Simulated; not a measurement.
At28+, configuration [Kr] 4d10 4f11.

Method: non-relativistic Kohn-Sham, PBE, spin-polarised, spherical densities, point nucleus; open shells are filled with parallel spins first (spin-orbit coupling, left out, can overturn this in heavy ions); relativity is left out, which matters for an element this heavy; computed with a radial shooting solver on a logarithmic mesh with Libxc functionals.

Energy parts (eV):
total: -569130.51
kinetic: 569035.56
electron-nucleus: -1304139.02
Hartree: 175549.46
exchange-correlation: -9576.52

Orbitals (lengths in bohr, moments of r in powers of bohr; r(max) is where P^2 peaks; r(90%) holds 90 % of the orbital's charge):
| orbital | occ. | eigenvalue (eV) | <r> | <1/r> | r(90%) | r(max) |
|---|---|---|---|---|---|---|
| 1s down | 1 | -85999.02 | 0.01780 | 84.45 | 0.0316 | 0.01182 |
| 1s up | 1 | -85999.01 | 0.01780 | 84.45 | 0.0316 | 0.01182 |
| 2s up | 1 | -15313.71 | 0.07473 | 19.95 | 0.114 | 0.06408 |
| 2s down | 1 | -15313.47 | 0.07473 | 19.95 | 0.114 | 0.06408 |
| 2p up | 3 | -14800.29 | 0.06308 | 19.99 | 0.102 | 0.04964 |
| 2p down | 3 | -14800.16 | 0.06308 | 19.99 | 0.102 | 0.04964 |
| 3s up | 1 | -4334.103 | 0.1870 | 7.806 | 0.272 | 0.1740 |
| 3s down | 1 | -4329.794 | 0.1869 | 7.811 | 0.272 | 0.1740 |
| 3p up | 3 | -4088.161 | 0.1777 | 7.766 | 0.264 | 0.1633 |
| 3p down | 3 | -4084.275 | 0.1776 | 7.770 | 0.264 | 0.1633 |
| 3d up | 5 | -3629.609 | 0.1545 | 7.705 | 0.238 | 0.1278 |
| 3d down | 5 | -3626.862 | 0.1544 | 7.709 | 0.238 | 0.1277 |
| 4s up | 1 | -1587.649 | 0.3967 | 3.560 | 0.563 | 0.3797 |
| 4s down | 1 | -1583.142 | 0.3970 | 3.556 | 0.564 | 0.3798 |
| 4p up | 3 | -1477.060 | 0.3964 | 3.488 | 0.569 | 0.3767 |
| 4p down | 3 | -1472.538 | 0.3967 | 3.483 | 0.569 | 0.3768 |
| 4d up | 5 | -1272.908 | 0.3924 | 3.346 | 0.576 | 0.3642 |
| 4d down | 5 | -1268.249 | 0.3929 | 3.340 | 0.577 | 0.3645 |
| 4f up | 7 | -996.4890 | 0.3763 | 3.122 | 0.575 | 0.3106 |
| 4f down | 4 | -991.2113 | 0.3771 | 3.117 | 0.577 | 0.3111 |

The highest occupied level is 4f down at -991.21 eV. The density falls to 0.001 e/bohr^3 at r = 1.21 bohr. Summed over all electrons, <r^2> = 5.607 bohr^2, which gives a Langevin (diamagnetic) susceptibility term of -4.44 x 10^-6 cm^3/mol. The electron density at the nucleus is 4.416e+05 e/bohr^3. The spin density at the nucleus is -3.438 e/bohr^3 (1s 0.012, 2s -1.097, 3s -6.317, 4s 3.964).

Timing: the run behind this needed 0.22 s of wall time on one thread (processor not recorded).
